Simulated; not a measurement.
Input:

```yaml
crystal:
  periodic: [false, false, false]
  atoms:
    - { symbol: Ge, position_ang: [-0.264067, -0.060368, 0.209112] }
    - { symbol: Ge, position_ang: [0.000682, 0.103847, 2.641099] }
    - { symbol: H, position_ang: [-1.389518, 0.061981, 3.324899] }
    - { symbol: H, position_ang: [0.861849, -1.100255, 3.100841] }
    - { symbol: H, position_ang: [0.729282, 1.431775, 2.965152] }
    - { symbol: Cl, position_ang: [1.737318, -0.142414, -0.760632] }
    - { symbol: O, position_ang: [-1.183691, 1.378688, -0.344215] }
    - { symbol: H, position_ang: [-1.48624, 1.263851, -1.268487] }
    - { symbol: O, position_ang: [-1.142463, -1.508483, -0.415609] }
    - { symbol: H, position_ang: [-0.516752, -2.125022, -0.846861] }
basis:
  gaussian: { orbitals: def2-SVP }
hamiltonian:
  xc: blyp
  dispersion: d4
md:
  timestep: 0.5
  n_steps: 150
  ensemble: nve
  temperature: 700.0
  initial_velocities: maxwell_boltzmann
  seed: 295391
```

Launched with:

```bash
$ dft run input.yaml --threads 4 --pin off --max-ram 5120MiB --backend cpu --events-out ev --progress --plain --runs-dir out
```

Hardware: 4 threads of Arm Neoverse V1, on a shared host.

Problem. Roughly how long does this run take, and how much memory?

Solution. 3.8 min, with a peak of 0.21 GiB, for 151 ionic steps.
